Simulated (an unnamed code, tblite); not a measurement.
Forces on [Fe(1,2-C2B9H11)2]2- (C₄H₂₂B₁₈Fe²⁻) at its r2SCAN-D4/def2-SVP geometry. The state is a singlet with charge -2.

The xTB rows come from tblite. Single mean-field runs in def2-TZVP are fitted with def2-universal-jkfit. A multiply charged anion in the gas phase is held together partly by the finite basis. The restricted singlet is unstable towards broken spin symmetry in Hartree–Fock (as tested in another run); at PBE-D4/def2-TZVP this wasn't settled. At PBE-D4/def2-TZVP the highest occupied level of the charge -2 singlet lies above zero (up to 2.03 eV). The electron is either unbound and held by the finite basis, or the level is raised by self-interaction error. Another isomer (singlet) lies 1.17 eV lower at PBE0-D4/def2-TZVP; other spin states weren't run for this one.

GFN1-xTB (tblite), largest force 1.55 eV/Å:

```xyz
45
positions Å, forces eV/Å
B    -2.024   -0.422    0.332   -0.136    0.392   -0.232
B    -1.897   -2.879    1.877   -0.680   -1.270    0.567
B    -2.503   -2.156    0.369   -1.083   -0.384   -0.579
B    -1.036   -3.134    0.355    0.030   -1.033   -0.492
B    -1.037   -1.595    2.774    0.085   -0.044    1.331
B    -0.122   -2.781    1.821    0.770   -0.869    0.548
B    -1.127   -0.063    1.828    0.132    0.732    0.101
B     0.356   -1.047    1.782    0.394    0.257    0.086
B    -2.521   -1.205    1.869   -1.177    0.287    0.564
B    -0.354    1.043   -1.782   -0.391   -0.257   -0.090
B     1.893    2.882   -1.877    0.674    1.273   -0.566
B     0.118    2.778   -1.819   -0.773    0.871   -0.552
B     1.032    3.132   -0.353   -0.029    1.036    0.492
B     2.523    1.210   -1.870    1.172   -0.282   -0.561
B     2.502    2.159   -0.369    1.082    0.387    0.578
B     1.132    0.063   -1.830   -0.130   -0.736   -0.099
B     2.028    0.424   -0.334    0.132   -0.397    0.234
B     1.037    1.596   -2.774   -0.085    0.045   -1.329
C     0.237   -1.975    0.360   -0.206    0.196   -0.491
C    -1.112   -1.621   -0.463    0.567   -0.009   -0.019
C     1.113    1.619    0.463   -0.566    0.006    0.018
C    -0.237    1.970   -0.359    0.210   -0.195    0.489
Fe    0.002   -0.002    0.000    0.007   -0.002   -0.001
H     1.094   -2.349   -0.205   -0.200    0.081    0.108
H    -2.803    0.275   -0.278    0.156   -0.223    0.135
H    -2.464   -3.812    2.406    0.146    0.277   -0.121
H    -3.450   -2.549   -0.273    0.253    0.137    0.157
H    -0.902   -4.139   -0.299    0.008    0.309    0.121
H    -0.985   -1.613    3.987   -0.037    0.021   -0.357
H    -1.104   -1.772   -1.544    0.015    0.024    0.241
H     0.646   -3.625    2.224   -0.180    0.252   -0.108
H    -1.233    0.981    2.452   -0.018   -0.360   -0.125
H     1.429   -0.836    2.301   -0.255   -0.113   -0.118
H    -3.575   -0.932    2.408    0.323   -0.075   -0.137
H     1.105    1.769    1.544   -0.014   -0.024   -0.241
H    -1.427    0.829   -2.301    0.256    0.114    0.117
H     2.457    3.817   -2.405   -0.146   -0.276    0.121
H    -0.653    3.619   -2.221    0.182   -0.250    0.107
H     0.894    4.136    0.302   -0.005   -0.308   -0.122
H     3.577    0.942   -2.411   -0.325    0.072    0.139
H    -1.095    2.341    0.206    0.202   -0.079   -0.110
H     3.448    2.554    0.272   -0.253   -0.138   -0.156
H     1.242   -0.979   -2.456    0.015    0.356    0.128
H     2.810   -0.271    0.276   -0.159    0.219   -0.133
H     0.984    1.615   -3.987    0.036   -0.021    0.357
```

GFN2-xTB (tblite), largest force 2.25 eV/Å:

```
B 2.200 0.336 -0.322
B 0.068 -0.137 -0.170
B 0.336 0.393 -0.051
B 0.080 0.429 0.055
B 0.203 0.267 -0.306
B 0.055 0.467 -0.223
B 1.180 0.071 -1.907
B -0.459 1.036 -1.945
B 0.277 0.249 -0.260
B 0.464 -1.035 1.943
B -0.068 0.136 0.170
B -0.054 -0.465 0.219
B -0.076 -0.427 -0.056
B -0.279 -0.247 0.261
B -0.334 -0.393 0.050
B -1.180 -0.078 1.907
B -2.203 -0.344 0.324
B -0.201 -0.268 0.307
C -0.457 1.256 -0.555
C 1.105 0.844 0.398
C -1.103 -0.848 -0.399
C 0.464 -1.253 0.553
Fe -0.020 0.018 0.005
H -0.270 0.835 -0.011
H 0.729 -0.088 0.146
H 0.027 0.143 0.017
H 0.135 0.051 0.134
H -0.029 0.171 0.122
H -0.068 -0.016 -0.162
H 0.418 0.653 0.409
H -0.147 0.126 -0.039
H 0.272 -0.223 -0.542
H -0.437 0.221 -0.569
H 0.156 -0.076 -0.024
H -0.416 -0.654 -0.410
H 0.439 -0.219 0.566
H -0.028 -0.141 -0.016
H 0.148 -0.124 0.038
H 0.031 -0.170 -0.123
H -0.159 0.074 0.026
H 0.274 -0.832 0.008
H -0.135 -0.051 -0.134
H -0.274 0.218 0.545
H -0.732 0.082 -0.143
H 0.068 0.017 0.162
```

PBE-D4/def2-TZVP (unnamed code), largest force 0.22 eV/Å:

```
B -0.096 0.087 -0.036
B -0.036 -0.050 0.038
B -0.079 -0.043 -0.001
B -0.045 -0.140 0.014
B 0.010 -0.018 0.073
B 0.017 -0.066 0.053
B -0.017 0.055 0.051
B 0.102 0.037 0.081
B -0.075 0.003 0.025
B -0.100 -0.037 -0.082
B 0.036 0.051 -0.038
B -0.015 0.071 -0.059
B 0.048 0.144 -0.016
B 0.068 -0.004 -0.020
B 0.078 0.044 0.002
B 0.016 -0.059 -0.052
B 0.094 -0.089 0.039
B -0.011 0.018 -0.071
C 0.210 -0.001 -0.070
C -0.023 0.059 -0.211
C 0.025 -0.060 0.210
C -0.208 0.001 0.067
Fe 0.004 -0.001 -0.001
H -0.068 0.036 0.057
H 0.090 -0.094 0.089
H 0.088 0.148 -0.081
H 0.146 0.064 0.106
H -0.025 0.154 0.107
H -0.011 0.000 -0.202
H -0.009 0.020 0.093
H -0.122 0.136 -0.058
H 0.017 -0.162 -0.098
H -0.144 -0.031 -0.056
H 0.175 -0.049 -0.088
H 0.009 -0.020 -0.093
H 0.144 0.032 0.055
H -0.088 -0.147 0.081
H 0.124 -0.134 0.057
H 0.026 -0.153 -0.108
H -0.176 0.047 0.090
H 0.068 -0.035 -0.058
H -0.146 -0.064 -0.106
H -0.019 0.160 0.100
H -0.093 0.091 -0.088
H 0.010 0.000 0.203
```

Wall time with 45 atoms in the input: PBE-D4/def2-TZVP single point in the unnamed code, 7.5 s on one NVIDIA H100 GPU, with 2 threads of AMD EPYC 7R13. The hosts and some GPUs were shared, so the times are rough. The unnamed code was a development build.
